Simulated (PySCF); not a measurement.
(MeMg-mu-H)2, C2H8Mg2.
Bonds: Mg1–C2, Mg4–C5. Hydrogens: H3, H6 on Mg1; H7, H8, H9 on C2; H3, H6 on Mg4; H10, H11, H12 on C5.

The closed-shell ground state was solved at several levels (PySCF, density fitting, gas phase, non-relativistic). Isolated species at its PBE0-D3(BJ)/def2-SVP geometry, gas phase. The dipole stays under 0.02 D at every level.

```json
{"level": "CAM-B3LYP/def2-SVPD", "basis functions": "146", "HOMO (eV)": "-8.17", "LUMO (eV)": "-0.70", "gap (eV)": "7.47"}
{"level": "PBE0/pcSseg-1", "basis functions": "106", "HOMO (eV)": "-6.88", "LUMO (eV)": "-0.51", "gap (eV)": "6.37"}
```

Task: What might KT2/pcSseg-1 (106 basis functions) give for the same quantities?

Result: HOMO -5.79 eV, LUMO -1.31 eV, gap 4.48 eV.

Task: Over all these levels, which gives the widest orbital gap and which the narrowest?

Result: CAM-B3LYP/def2-SVPD (range-separated hybrid) has the widest, 7.47 eV, and KT2/pcSseg-1 (GGA) the narrowest, 4.48 eV. Functional and basis both differ between the two, so the spread mixes both effects.

Wall-clock times with 12 atoms in the input: PBE0/pcSseg-1 NMR shielding, 12 s; KT2/pcSseg-1 NMR shielding, 14 s; TDDFT CAM-B3LYP/def2-SVPD, 80 s. They ran on one thread (processor not recorded). This isn't a like-for-like benchmark.
